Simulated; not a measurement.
Reaction (substitution at a C–O bond): `C[CH2][Al]([SH])[O]C` + `C=C(O)C=N` → `C=C(C=N)OC` + `C[CH2][Al]([OH])[SH]`

Gas-phase electronic energies from the program, PBE0-D4/def2-TZVP geometries. CCSD(T)/CBS is the MP2 limit (def2-TZVPP, def2-QZVPP) plus CCSD(T) − MP2 in def2-TZVPP, frozen cores. Functionals use def2-TZVPP. B3LYP here is the variant with VWN-RPA as its local correlation; programs differ in this. Each species was taken in one conformer, which may not be the lowest.

**Question.** Is it downhill or uphill in electronic energy at CCSD(T)/CBS, and by how much? (Best estimate.)

**Answer.** Computed: Uphill: ΔE = +0.19 eV.

**Question.** What do these levels give: r2SCAN-D4, B3LYP-D4, ωB97M-V, B2PLYP, CCSD(T)/def2-TZVPP, HF/def2-QZVPP? (An estimate is asked.)

**Answer.** Computed: r2SCAN-D4 0.29, B3LYP-D4 0.26, ωB97M-V 0.22, B2PLYP 0.24, CCSD(T)/def2-TZVPP 0.18, HF/def2-QZVPP 0.19 eV.

Largest T1 diagnostic among the species: 0.013.

From PBE to PBE0 (25 % exact exchange), in def2-TZVPP and without D4, ΔE moves by −0.03 eV.

Wall times of runs on species here: PBE0-D4/def2-TZVP vibrational analysis (3 runs), 91 s to 3.8 min each. They ran on 2 to 4 threads of various AMD EPYC and Arm Neoverse processors, plus one NVIDIA H100 GPU for one of the runs. Shared hosts and GPUs; development build.
